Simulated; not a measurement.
Calculated with an electronic-structure code (gas phase, PBE0-D4/def2-TZVP geometries, no zero-point term in ΔE). CCSD(T)/CBS is the MP2 limit (def2-TZVPP, def2-QZVPP) plus CCSD(T) − MP2 in def2-TZVPP, frozen cores. This one scheme is used for every species. DFT in def2-TZVPP. B3LYP here is the variant with VWN-RPA as its local correlation; programs differ in this. def2 core potentials past Kr. For In outer-core shells are correlated without core-valence functions, which leaves a few kJ/mol of doubt a bond. Scalar relativity is left out up to krypton. One conformer a species, not always the lowest.

Reaction (cleavage of the Zn–In bond): `[OH][InH][ZnH]` + `N=CO` → `O/C=[N]/[ZnH]` + `[OH][InH2]`

Is it downhill or uphill in electronic energy at CCSD(T)/CBS, and by how much? (An estimate is asked.)

The program gave: Uphill: ΔE = +10.8 kcal/mol.

What do these levels give: BHLYP-D4, B3LYP, BHLYP, LC-ωPBE, MP2/def2-TZVPP, HF/def2-QZVPP? (Best estimate.)

The calculation gave: BHLYP-D4 12.0, B3LYP 11.5, BHLYP 12.0, LC-ωPBE 8.2, MP2/def2-TZVPP 7.8, HF/def2-QZVPP 12.4 kcal/mol.

Largest T1 diagnostic among the species: 0.017.

In def2-TZVPP, CCSD(T) changes the Hartree–Fock value by −3.8 kcal/mol (the triples alone add −0.8 kcal/mol) and MP2 by −5.1 kcal/mol. From PBE to PBE0 (25 % exact exchange), in def2-TZVPP and without D4, ΔE moves by +0.8 kcal/mol. Leaving LDA and LC-ωPBE aside and taking each functional with its dispersion term where it has one, the values, not all of them listed here, spread over 3.7 kcal/mol, from B97M-V to BHLYP-D4. LDA lies −2.6 kcal/mol from PBE without D4.

Wall-clock times of runs on species here (5 to 7 atoms): LC-wPBE/def2-TZVPP single point (4 runs), 0.9 to 1.9 s each on 2 to 4 threads; CCSD(T)/def2-QZVPP single point (2 runs), 5 s to 9.2 min each on 2 threads, plus one NVIDIA H100 GPU for one of the runs. They ran on various AMD EPYC, Arm Neoverse and Intel Xeon processors. The hosts and some GPUs were shared with other jobs. The program was a development build.
